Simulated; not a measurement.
All-electron atom: Pm in [Xe] 4f(up 4.5, down 0.5) 6s2 (fractional occupations, a model configuration). Calculated with a radial shooting solver on a logarithmic mesh with Libxc functionals: non-relativistic Kohn-Sham, PBEsol, spin-polarised, spherical densities, point nucleus; relativity is left out, which matters for an element this heavy.

Normalised radial functions P(r) = r R(r), r in bohr:

r	5s down	4f up	6s down
0.002439	0.0567	0.0000	0.0165
0.003332	0.0731	0.0000	0.0213
0.004552	0.0922	0.0000	0.0269
0.006219	0.1126	0.0000	0.0328
0.008496	0.1309	0.0000	0.0382
0.01161	0.1412	0.0000	0.0412
0.01586	0.1340	0.0001	0.0391
0.02166	0.0976	0.0004	0.0284
0.02959	0.0228	0.0011	0.0066
0.04043	-0.0859	0.0033	-0.0251
0.05523	-0.1939	0.0094	-0.0565
0.07546	-0.2301	0.0254	-0.0670
0.1031	-0.1186	0.0631	-0.0344
0.1408	0.1296	0.1427	0.0381
0.1924	0.3304	0.2878	0.0962
0.2628	0.2196	0.5071	0.0627
0.3591	-0.2083	0.7643	-0.0629
0.4906	-0.5036	0.9675	-0.1449
0.6648	-0.2261	1.0169	-0.0535
0.9083	0.4599	0.8963	0.1484
1.241	0.9226	0.6716	0.2370
1.695	0.8399	0.4311	0.0821
2.316	0.4529	0.2348	-0.2209
3.164	0.1460	0.1075	-0.4636
4.322	0.0266	0.0415	-0.5203
5.905	0.0023	0.0124	-0.3798
8.067	0.0001	0.0025	-0.1743
11.02	0.0000	0.0003	-0.0488
15.06	0.0000	0.0000	-0.0073

5s down: eigenvalue -36.350 eV, 4 radial nodes at r = 0.0318, 0.121, 0.313, 0.742 bohr, <r> = 1.54 bohr, 90 % of the charge inside 2.22 bohr. 4f up: eigenvalue -6.339 eV, 0 radial nodes, <r> = 0.971 bohr, 90 % of the charge inside 1.68 bohr. 6s down: eigenvalue -3.292 eV, 5 radial nodes at r = 0.0318, 0.121, 0.311, 0.725, 1.86 bohr, <r> = 4.65 bohr, 90 % of the charge inside 6.82 bohr.

The calculation behind this took 0.18 s (wall time) on one thread (processor not recorded).
